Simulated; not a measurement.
Gas-phase electronic energies from the program, PBE0-D4/def2-TZVP geometries. CBS: MP2 limit from def2 TZ/QZ plus the TZ coupled-cluster correction, frozen cores. This one scheme is used for every species. Functionals use def2-TZVPP. B3LYP here is the variant with VWN-RPA as its local correlation; programs differ in this. For Br outer-core shells are correlated without core-valence functions, which leaves a few kJ/mol of doubt a bond. Scalar relativity is left out up to krypton. Each species was taken in one conformer, which may not be the lowest.

Reaction (substitution at a C–N bond): `C=C(N)Br` + `N[SiH3]` → `C=C(Br)N[SiH3]` + NH₃

| level | ΔE (kcal/mol) | difference from CCSD(T)/CBS |
| --- | --- | --- |
| PBE-D4 | -1.9 | 0.6 |
| r2SCAN-D4 | -1.4 | 1.1 |
| PBE0-D4 | -1.7 | 0.8 |
| B3LYP-D4 | -2.1 | 0.4 |
| ωB97X-V | -1.4 | 1.1 |
| ωB97M-V | -1.6 | 0.9 |
| B2PLYP | -1.2 | 1.3 |
| PBE | -0.7 | 1.8 |
| r2SCAN | -1.1 | 1.4 |
| PBE0 | -0.6 | 1.9 |
| B3LYP | -0.2 | 2.3 |
| MP2/def2-TZVPP | -2.8 | -0.3 |
| SCS-MP2/def2-TZVPP | -2.2 | 0.3 |
| SCS-MP2/def2-QZVPP | -2.3 | 0.2 |
| HF/CBS(def2) | 0.4 | 2.9 |
| CCSD/CBS(def2) | -2.0 | 0.5 |
| CCSD(T)/CBS | -2.5 | 0 |

Largest T1 diagnostic among the species: 0.010.

In def2-TZVPP, CCSD(T) changes the Hartree–Fock value by −2.8 kcal/mol (the triples alone add −0.5 kcal/mol) and MP2 changes it by −3.2 kcal/mol. The D4 term adds −1.9 kcal/mol with B3LYP and −1.1 kcal/mol with PBE0; it sums over pairs of atoms, weighted by their polarisabilities, and B3LYP, whose exchange is more repulsive, gets the larger term.

CCSD(T)/CBS has its own doubt, a few kJ/mol and more with outer-core shells, so smaller differences from it don't rank the levels.

Wall times of runs on species here (4 to 11 atoms): B97M-V/def2-TZVPP single point (3 runs), 1.2 to 13 s each; r2SCAN-D4/def2-TZVPP single point (4 runs), 1.2 to 7.5 s each; PBE0-D4/def2-TZVP vibrational analysis (3 runs), 7.5 s to 2.6 min each; CCSD(T)/def2-TZVPP single point (4 runs), 1.6 s to 5.9 min each. They ran on 2 to 4 threads of various AMD EPYC and Arm Neoverse processors. The hosts were shared, so the times are rough. The program was a development build.
